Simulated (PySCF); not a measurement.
Choosing a molecule for a target property.

Each SMILES stands for a single optimised conformer of the isolated species, non-relativistic unless stated; the electronic structure was computed with PySCF and density fitting.

Dipoles, sizes and rotational constants follow the conformer. The torsions of the flexible species, by atom-mapped SMILES:
- `[CH3:1][c:2]1[cH:3][c:4]([CH:5]=[O:6])[cH:7][cH:8][p:9]1`: C3–C4–C5–O6 0°
- `[CH2:1]=[CH:2][C@H:3]([NH:4][CH3:5])[SiH:6]([F:7])[F:8]`: C1–C2–C3–N4 -134°, C2–C3–N4–C5 65°, C2–C3–Si6–F7 -55°
- `[CH3:1][S:2][c:3]1[nH:4][n:5][cH:6][p:7]1`: C1–S2–C3–N4 180°
- `[CH:1]#[C:2][CH2:3][PH:4][c:5]1[cH:6][cH:7][cH:8][o:9]1`: C2–C3–P4–C5 -49°, C3–P4–C5–C6 110°

Problem. Wanted: smallest rotational constant below 1 GHz (GFN2-xTB) and HOMO–LUMO gap below 5 eV (B3LYP/def2-SVPD), at GFN2-xTB geometries. Which candidate meets both?
A. `Cc1cc(C=O)ccp1`
B. `Clc1cnccn1`
C. `C=C[C@H](NC)[SiH](F)F`
D. `CSc1[nH]ncp1`

Solution. A. Computed values:
```csv
species,smallest rotational constant,HOMO–LUMO gap
Cc1cc(C=O)ccp1,0.744 GHz,4.49 eV
C=C[C@H](NC)[SiH](F)F,0.927 GHz,6.19 eV
CSc1[nH]ncp1,1.056 GHz,5.32 eV
Clc1cnccn1,1.318 GHz,5.46 eV
```

Problem. Wanted: electronic spatial extent ⟨r²⟩ about the centre of nuclear charge above 1330 bohr² (B3LYP/def2-SVPD) and HOMO energy above -7 eV (B3LYP/def2-SVPD), at GFN2-xTB geometries. Which candidate meets both?
A. `Cc1cc(C=O)ccp1`
B. `C(=C)[C@@H]([SiH](F)F)NC`
C. `C#CCPc1ccco1`
D. `Clc1cnccn1`

Solution. C. Computed values:
```csv
species,electronic spatial extent ⟨r²⟩ about the centre of nuclear charge,HOMO energy
Clc1cnccn1,823 bohr²,-7.55 eV
C(=C)[C@@H]([SiH](F)F)NC,1314 bohr²,-6.72 eV
C#CCPc1ccco1,1342 bohr²,-6.17 eV
Cc1cc(C=O)ccp1,1462 bohr²,-7.23 eV
```

Problem. Wanted: lowest singlet excitation between 4.4 eV and 5 eV (TDDFT B3LYP/def2-SVPD) and static isotropic polarisability above 80 au (B3LYP/def2-SVPD), at GFN2-xTB geometries. Which candidate meets both?
A. `Clc1cnccn1`
B. `C=C[C@H](NC)[SiH](F)F`
C. `Cc1cc(C=O)ccp1`
D. `CSc1[nH]ncp1`

Solution. D. Computed values:
| species | lowest singlet excitation | static isotropic polarisability |
| --- | --- | --- |
| Cc1cc(C=O)ccp1 | 3.41 eV | 113.3 au |
| Clc1cnccn1 | 4.12 eV | 72.7 au |
| CSc1[nH]ncp1 | 4.71 eV | 94.6 au |
| C=C[C@H](NC)[SiH](F)F | 5.19 eV | 82.2 au |

Problem. Wanted: dipole moment between 1.2 D and 2 D (B3LYP/def2-SVPD) and lowest triplet excitation (Tamm–Dancoff) below 4 eV (TDA B3LYP/def2-SVPD), at GFN2-xTB geometries. Which candidate meets both?
A. `C(=C)[C@@H]([SiH](F)F)NC`
B. `C#CCPc1ccco1`
C. `Clc1cnccn1`
D. `Cc1cc(C=O)ccp1`

Solution. C. Computed values:
```csv
species,dipole moment,lowest triplet excitation (Tamm–Dancoff)
C#CCPc1ccco1,0.94 D,3.73 eV
Clc1cnccn1,1.43 D,3.46 eV
Cc1cc(C=O)ccp1,2.19 D,2.80 eV
C(=C)[C@@H]([SiH](F)F)NC,2.50 D,4.38 eV
```

Run times: 5 timed runs behind this (TDDFT B3LYP/def2-SVPD; inputs of 10 to 17 atoms) took 20 s to 2.2 min of wall time each (median 92 s), on one thread of various Arm Neoverse and Intel Xeon processors (where recorded). Some hosts were shared with other jobs, which can slow a run.
